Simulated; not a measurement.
Values are calculated unless marked as measured or tabulated.
Problem. Neutral radon, [Rn]. Level of theory: non-relativistic Kohn-Sham, r2SCAN, spin-polarised, spherical densities, point nucleus; meta-GGA in the generalised Kohn-Sham scheme (a radial shooting solver on a logarithmic mesh with Libxc functionals). Every spin shell is full or empty, so the densities are truly spherical. Functionals are evaluated on that one density, not self-consistently. Rank these exchange functionals by their error against the exact value of the orbitals, and give that value: LDA, B88, PBE, revPBE, RPBE, WC, AM05, SOGGA, B86b, APBE, r2SCAN, Tao-Mo, MVS.

Solution. Exact: -387.410 hartree. From best to worst, with 100 (|E| - |E exact|)/|E exact| (equal figures are ties): B88 +0.01, MVS +0.05, B86b -0.06, APBE +0.18, r2SCAN -0.22, RPBE -0.28, revPBE -0.31, PBE -0.39, WC -0.65, Tao-Mo -0.88, SOGGA -1.80, AM05 -3.55, LDA -3.73.

The run behind this needed 0.27 s of wall time on one thread (processor not recorded).
